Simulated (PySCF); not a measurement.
Why did this PySCF run fail?

```python
from pyscf import gto, scf, mp

mol = gto.M(
    atom='Fr 0 0 0',
    basis='crenbl',
    ecp={'Fr': 'crenbl'},
    charge=0,
    spin=1,
    symmetry=True,
    verbose=3,
)
mf = scf.UHF(mol)
mf = mf.density_fit(auxbasis='weigend')
mf.kernel()
mp.MP2(mf).kernel()
mf.dip_moment()
print('orbital energies (hartree):', [e[max(0, n-3):n+3].round(4) for e, n in zip(mf.mo_energy, mol.nelec)])
```

```bash
$ OMP_NUM_THREADS=1 python input.py
```

The log, shortened:

```
[earlier lines left out]
  File "pyscf/scf/uhf.py", line 1066, in get_veff
    vj, vk = self.get_jk(mol, dm, hermi)
             ^^^^^^^^^^^^^^^^^^^^^^^^^^^
  File "pyscf/df/df_jk.py", line 175, in get_jk
    vj, vk = self.with_df.get_jk(dm, hermi, with_j, with_dfk,
             ^^^^^^^^^^^^^^^^^^^^^^^^^^^^^^^^^^^^^^^^^^^^^^^^
  File "pyscf/df/df.py", line 263, in get_jk
    return df_jk.get_jk(self, dm, hermi, with_j, with_k, direct_scf_tol)
           ^^^^^^^^^^^^^^^^^^^^^^^^^^^^^^^^^^^^^^^^^^^^^^^^^^^^^^^^^^^^^
  File "pyscf/df/df_jk.py", line 391, in get_jk
    for eri1 in dfobj.loop(blksize):
                ^^^^^^^^^^^^^^^^^^^
  File "pyscf/df/df.py", line 216, in loop
    self.build()
  File "pyscf/df/df.py", line 158, in build
    auxmol = self.auxmol = addons.make_auxmol(self.mol, self.auxbasis)
                           ^^^^^^^^^^^^^^^^^^^^^^^^^^^^^^^^^^^^^^^^^^^
  File "pyscf/df/addons.py", line 276, in make_auxmol
    pmol._basis = pmol.format_basis(_basis)
                  ^^^^^^^^^^^^^^^^^^^^^^^^^
  File "pyscf/gto/mole.py", line 458, in format_basis
    _basis = basis_converter(symb, atom_basis)
             ^^^^^^^^^^^^^^^^^^^^^^^^^^^^^^^^^
  File "pyscf/gto/mole.py", line 493, in converter
    _basis = load(raw_basis, _std_symbol_without_ghost(symb))
             ^^^^^^^^^^^^^^^^^^^^^^^^^^^^^^^^^^^^^^^^^^^^^^^^
  File "pyscf/gto/mole.py", line 486, in load
    _basis = basis.load(basis_name, symb)
             ^^^^^^^^^^^^^^^^^^^^^^^^^^^^
  File "pyscf/gto/basis/__init__.py", line 740, in load
    raise BasisNotFoundError(
pyscf.lib.exceptions.BasisNotFoundError: Basis set not found for Fr in weigend
```

Which setting is at fault, why, and what does a mended input give?

The density fitting (weigend): this auxiliary basis does not cover every element. With this edit
```diff
- mf = mf.density_fit(auxbasis='weigend')
```
the run finishes: E(SCF) = -18.941047 Eh, E(MP2) − E(SCF) = -0.12070 Eh, ⟨S²⟩ = 0.751.

No search for the lowest solution was made.
